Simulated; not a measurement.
Results of a calculation; reference values are marked as such.
Question: These are the eigenvalues of the occupied orbitals of an atom or ion with whole-number occupations (hartree). Code: a radial shooting solver on a logarithmic mesh with Libxc functionals. Model: Dirac Kohn-Sham, LDA (Slater exchange, Perdew-Wang correlation), spin-unpolarised, spherical densities, point nucleus.

| orbital | eigenvalue |
|---|---|
| 1s1/2 | -7453.839 |
| 2s1/2 | -1529.312 |
| 2p1/2 | -1481.096 |
| 2p3/2 | -1036.667 |
| 3s1/2 | -411.2202 |
| 3p1/2 | -390.1377 |
| 3p3/2 | -282.2303 |
| 3d3/2 | -253.3638 |
| 3d5/2 | -235.5296 |
| 4s1/2 | -118.6339 |
| 4p1/2 | -108.7595 |
| 4p3/2 | -77.82327 |
| 4d3/2 | -63.73834 |
| 4d5/2 | -58.89351 |
| 4f5/2 | -40.41948 |
| 4f7/2 | -38.98534 |
| 5s1/2 | -31.55715 |
| 5p1/2 | -27.20303 |
| 5p3/2 | -18.19178 |
| 5d3/2 | -12.22946 |
| 5d5/2 | -10.98448 |
| 6s1/2 | -6.21162 |
| 6p1/2 | -4.62805 |
| 5f5/2 | -3.91121 |
| 5f7/2 | -3.64019 |
| 6p3/2 | -2.66838 |
| 6d3/2 | -0.92820 |
| 7s1/2 | -0.77721 |
| 6d5/2 | -0.76749 |
| 7p1/2 | -0.43685 |
| 7p3/2 | -0.25011 |
| 6f5/2 | -0.01597 |
| 6f7/2 | -0.01597 |

Which element is it, and in what charge state? The configuration may be excited. Open shells, if any, are shared by 2j + 1.

Answer: Z = 114, flerovium, charge 0: Fl in [Rn] 5f14 6d10 7s2 7p1 6f1. The list shows which subshells hold electrons but not how many an open one holds; the 1s level, -7453.8 hartree, gives Z - s = 122.1 by -(Z - s)^2/2, which with screening and relativity narrows Z to a few neighbours, and the depths of the outer levels then fix element, charge and occupations together.

Cost: the calculation behind this needed 0.28 s of wall time on one thread (processor not recorded).
